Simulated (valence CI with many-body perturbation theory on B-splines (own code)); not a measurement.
# E1 transitions of Rg VII

Level of theory: configuration interaction combined with many-body perturbation theory (CI+MBPT): five valence electrons over a frozen Dirac-Fock core [Rn] 5f14, radial functions for each j: 7 s, 7 p, 8 d, 6 f, 4 g, 1 h, with the one-electron correlation potential Σ1 (screened to all orders), the two-electron term Σ2, the three-electron term Σ3, Breit, model QED; selected single and double excitations, second order for the rest, scaled by the run's own slope (own B-spline code, finite nucleus).

No measured spectrum was set against this ion. As an estimate, terms of the open shell hold to 2 to 4 % of their energy, and close levels can change places; different configurations can be misplaced against each other by 1,000 to 8,000 cm⁻¹. Among the levels kept, up to 1600 cm⁻¹ of a level comes from second order outside the variational space, and about a tenth of that is noise between levels of different J, which matters for small intervals. The start configuration was taken from a lighter ion of the sequence.

Lines 251 to 300 of 556 in falling wavelength, among levels below 261290 cm⁻¹, chosen from the strongest by gf and those to the six lowest levels. Wavelengths and rates use the calculated energies, so an error of 2000 cm⁻¹ moves a line at 590.2 Å by 1.2 % and its rate by three times that or more. Electric multipoles are in the length gauge, E1 and E2 with the static RPA response of the core. Weak lines are less certain than strong ones. Lines between different terms over intervals too small for the method are left out, as are lines whose strength nearly cancels. Where a level lies close to another of its J and parity, the split of strength between their lines is uncertain. The highest levels of a list are the least certain.

Levels are named by their leading jj configuration (3d3/2^4 stands for four electrons in 3d with j = 3/2), which in mixed levels can hold well under half, so a name can repeat and another be missing. Letters in brackets count levels of one name in rising energy.

```
λ vac (Å)                               Upper                         Lower   A (s⁻¹)  log gf  Branch %
    590.2    (6d3/2 6d5/2^3 7p1/2) J=11/2 [a]      (6d3/2^2 6d5/2^3) J=13/2  3.59e+08   -0.65       9.6
    590.2  (6d3/2^2 6d5/2 7s 7p1/2) J=7/2 [a]   (6d3/2^2 6d5/2^3) J=5/2 [c]  3.20e+08   -0.87      15.5
    590.1   (6d3/2^2 6d5/2^2 7p1/2) J=1/2 [b]       (6d3/2^3 6d5/2^2) J=1/2  1.40e+09   -0.84      32.1
    589.7     (6d3/2^3 6d5/2 7p3/2) J=7/2 [b]      (6d3/2^3 6d5/2 7s) J=9/2  2.97e+08   -0.91       2.1
    589.5     (6d3/2^3 6d5/2 7p3/2) J=3/2 [a]  (6d3/2^3 6d5/2 7s) J=3/2 [a]  2.09e+09   -0.36      13.1
    589.4     (6d3/2^3 6d5/2 7p3/2) J=7/2 [b]  (6d3/2^3 6d5/2 7s) J=7/2 [a]  1.14e+09   -0.32       8.2
    589.3     (6d3/2^2 6d5/2 7s 7p1/2) J=11/2   (6d3/2^2 6d5/2^3) J=9/2 [c]  8.38e+08   -0.28      19.8
    589.1     (6d3/2^3 6d5/2 7p1/2) J=7/2 [a]         (6d3/2^4 6d5/2) J=5/2  2.82e+08   -0.93      19.4
    588.5     (6d3/2^3 6d5/2 7p3/2) J=7/2 [a]  (6d3/2^3 6d5/2 7s) J=5/2 [a]  2.55e+09    0.02      27.3
    588.4   (6d3/2^2 6d5/2^2 7p1/2) J=3/2 [d]   (6d3/2^3 6d5/2^2) J=3/2 [b]  1.05e+09   -0.66      13.7
    588.2   (6d3/2^2 6d5/2^2 7p1/2) J=7/2 [c]   (6d3/2^3 6d5/2^2) J=5/2 [b]  4.71e+08   -0.71      13.3
    588.0   (6d3/2^2 6d5/2^2 7p1/2) J=3/2 [a]   (6d3/2^3 6d5/2^2) J=5/2 [a]  7.32e+08   -0.82      35.1
    588.0     (6d3/2 6d5/2^3 7p1/2) J=3/2 [a]   (6d3/2^2 6d5/2^3) J=5/2 [b]  6.30e+08   -0.88      17.7
    587.8     (6d3/2^3 6d5/2 7p3/2) J=9/2 [a]      (6d3/2^3 6d5/2 7s) J=9/2  9.88e+08   -0.29       6.1
    587.8   (6d3/2^2 6d5/2^2 7p1/2) J=7/2 [c]       (6d3/2^3 6d5/2^2) J=9/2  8.20e+08   -0.47      23.1
    587.6     (6d3/2^3 6d5/2 7p3/2) J=9/2 [a]  (6d3/2^3 6d5/2 7s) J=7/2 [a]  5.34e+08   -0.56       3.3
    587.4     (6d3/2^3 6d5/2 7p1/2) J=3/2 [b]         (6d3/2^4 6d5/2) J=5/2  2.17e+09   -0.35      63.9
    586.8            (6d3/2^3 7s 7p1/2) J=5/2   (6d3/2^3 6d5/2^2) J=3/2 [b]  4.91e+08   -0.82      21.0
    586.3    (6d3/2 6d5/2^3 7p1/2) J=11/2 [b]   (6d3/2^2 6d5/2^3) J=9/2 [b]  8.56e+08   -0.28      14.4
    586.3     (6d3/2^3 6d5/2 7p3/2) J=9/2 [b]      (6d3/2^3 6d5/2 7s) J=9/2  2.06e+08   -0.97       2.3
    586.0     (6d3/2^3 6d5/2 7p3/2) J=9/2 [b]  (6d3/2^3 6d5/2 7s) J=7/2 [a]  4.87e+09    0.40      54.7
    585.9  (6d3/2^2 6d5/2 7s 7p1/2) J=5/2 [a]  (6d3/2^3 6d5/2 7s) J=3/2 [a]  1.73e+09   -0.27      30.4
    585.7     (6d3/2 6d5/2^3 7p1/2) J=3/2 [b]   (6d3/2^2 6d5/2^3) J=1/2 [b]  6.65e+08   -0.86      10.3
    585.6     (6d3/2 6d5/2^3 7p1/2) J=7/2 [d]  (6d3/2^3 6d5/2 7s) J=7/2 [a]  6.49e+08   -0.57       7.3
    585.1     (6d3/2 6d5/2^3 7p1/2) J=5/2 [b]   (6d3/2^2 6d5/2^3) J=7/2 [b]  8.90e+08   -0.56      18.5
    584.9  (6d3/2^2 6d5/2 7s 7p1/2) J=7/2 [c]   (6d3/2^2 6d5/2^3) J=9/2 [c]  4.94e+08   -0.69       9.3
    584.6   (6d3/2^2 6d5/2^2 7p1/2) J=5/2 [a]   (6d3/2^3 6d5/2^2) J=5/2 [a]  2.01e+08   -1.21      10.3
    583.9  (6d3/2^2 6d5/2 7s 7p1/2) J=5/2 [b]  (6d3/2^3 6d5/2 7s) J=7/2 [a]  2.00e+09   -0.21      20.7
    583.8   (6d3/2^2 6d5/2^2 7p1/2) J=3/2 [c]   (6d3/2^3 6d5/2^2) J=5/2 [b]  1.32e+09   -0.57      32.3
    583.3     (6d3/2^3 6d5/2 7p3/2) J=5/2 [b]  (6d3/2^3 6d5/2 7s) J=5/2 [a]  1.81e+09   -0.26       9.6
    583.2     (6d3/2 6d5/2^3 7p1/2) J=9/2 [a]      (6d3/2^2 6d5/2^3) J=11/2  9.06e+08   -0.34      24.6
    583.1     (6d3/2^3 6d5/2 7p3/2) J=3/2 [b]  (6d3/2^3 6d5/2 7s) J=5/2 [a]  1.35e+09   -0.56       8.8
    583.0   (6d3/2^2 6d5/2^2 7p1/2) J=9/2 [c]       (6d3/2^3 6d5/2^2) J=9/2  6.98e+08   -0.45      17.4
    582.6     (6d3/2 6d5/2^3 7p1/2) J=5/2 [a]   (6d3/2^2 6d5/2^3) J=7/2 [a]  1.18e+09   -0.44      26.0
    582.0     (6d3/2 6d5/2^3 7p1/2) J=3/2 [d]  (6d3/2^3 6d5/2 7s) J=3/2 [b]  9.66e+08   -0.71      15.9
    580.9     (6d3/2^3 6d5/2 7p3/2) J=5/2 [b]   (6d3/2^2 6d5/2^3) J=3/2 [b]  3.46e+08   -0.98       1.8
    579.6   (6d3/2^2 6d5/2^2 7p1/2) J=1/2 [b]   (6d3/2^3 6d5/2^2) J=3/2 [a]  1.60e+09   -0.79      36.7
    579.4   (6d3/2^2 6d5/2^2 7p1/2) J=5/2 [c]   (6d3/2^3 6d5/2^2) J=3/2 [a]  9.57e+08   -0.54      25.6
    579.4   (6d3/2^2 6d5/2^2 7p1/2) J=9/2 [b]   (6d3/2^3 6d5/2^2) J=7/2 [a]  8.07e+08   -0.39      22.5
    579.1   (6d3/2^2 6d5/2^2 7p1/2) J=7/2 [a]   (6d3/2^3 6d5/2^2) J=5/2 [a]  7.73e+08   -0.51      30.0
    579.1     (6d3/2^3 6d5/2 7p3/2) J=7/2 [c]  (6d3/2^3 6d5/2 7s) J=7/2 [a]  1.06e+09   -0.37       7.7
    578.9   (6d3/2^2 6d5/2^2 7p1/2) J=5/2 [c]   (6d3/2^3 6d5/2^2) J=7/2 [a]  6.37e+08   -0.72      17.0
    578.7            (6d3/2^3 7s 7p1/2) J=1/2            (6d3/2^4 7s) J=1/2  2.78e+09   -0.55      46.2
    578.5     (6d3/2 6d5/2^3 7p1/2) J=7/2 [c]   (6d3/2^2 6d5/2^3) J=5/2 [c]  3.90e+08   -0.81       8.7
    578.4     (6d3/2 6d5/2^3 7p1/2) J=9/2 [c]      (6d3/2^3 6d5/2 7s) J=9/2  1.07e+09   -0.27      15.8
    578.1        (6d3/2 6d5/2^3 7p1/2) J=13/2      (6d3/2^2 6d5/2^3) J=13/2  1.76e+09    0.09      49.0
    576.4     (6d3/2 6d5/2^3 7p1/2) J=5/2 [b]  (6d3/2^3 6d5/2 7s) J=3/2 [a]  4.05e+08   -0.92       8.4
    575.7     (6d3/2^3 6d5/2 7p3/2) J=5/2 [a]   (6d3/2^2 6d5/2^3) J=3/2 [a]  8.47e+08   -0.60       9.9
    575.6  (6d3/2^2 6d5/2^2 7p1/2) J=11/2 [b]       (6d3/2^3 6d5/2^2) J=9/2  1.21e+09   -0.14      18.3
    575.6   (6d3/2^2 6d5/2^2 7p1/2) J=3/2 [c]       (6d3/2^3 6d5/2^2) J=1/2  5.08e+08   -1.00      12.4
```

Run time: the run behind this needed 16 min (wall time) on one thread of Intel Xeon at 2.3 GHz. The host was shared with other jobs.
